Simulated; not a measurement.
Results of a calculation; reference values are marked as such.
Rg, 111 electrons, occupied as [Rn] 5f14 6d10 7s1 (a chosen configuration; the ground configuration is not known).

Code: a radial shooting solver on a logarithmic mesh with Libxc functionals. Model: scalar-relativistic Kohn-Sham, PBEsol, spin-unpolarised, spherical densities, point nucleus.

Energy parts (hartree):
| part | energy |
|---|---|
| total | -45913.6833 |
| kinetic | 61385.0297 |
| electron-nucleus | -123016.1425 |
| Hartree | 16380.2634 |
| exchange-correlation | -662.8339 |

Orbitals (lengths in bohr, moments of r in powers of bohr; <r^-3> diverges for s and p1/2):
\begin{tabular}{lrrr}
orbital & occ. & eigenvalue (hartree) & <r^-3> \\ \hline
1s & 2 & -6941.595 & - \\
2s & 2 & -1407.097 & - \\
2p & 6 & -1055.478 & 111500 \\
3s & 2 & -375.6390 & - \\
3p & 6 & -281.9364 & 29230 \\
3d & 10 & -225.6725 & 2590 \\
4s & 2 & -106.4678 & - \\
4p & 6 & -76.23102 & 8449 \\
4d & 10 & -54.82365 & 705.1 \\
4f & 14 & -34.78657 & 165.4 \\
5s & 2 & -27.17065 & - \\
5p & 6 & -17.15987 & 2397 \\
5d & 10 & -9.40781 & 175.6 \\
6s & 2 & -4.68622 & - \\
5f & 14 & -2.31426 & 29.27 \\
6p & 6 & -2.06180 & 459.8 \\
7s & 1 & -0.31358 & - \\
6d & 10 & -0.23404 & 16.77 \\
\end{tabular}

The highest occupied level is 6d at -6.369 eV. Summed over all electrons, <r^2> = 78.06 bohr^2, which gives a Langevin (diamagnetic) susceptibility term of -61.8 x 10^-6 cm^3/mol. The density falls to 0.001 e/bohr^3 at r = 4.34 bohr.

Time and hardware: the calculation behind this needed 0.23 s on one thread (processor not recorded).
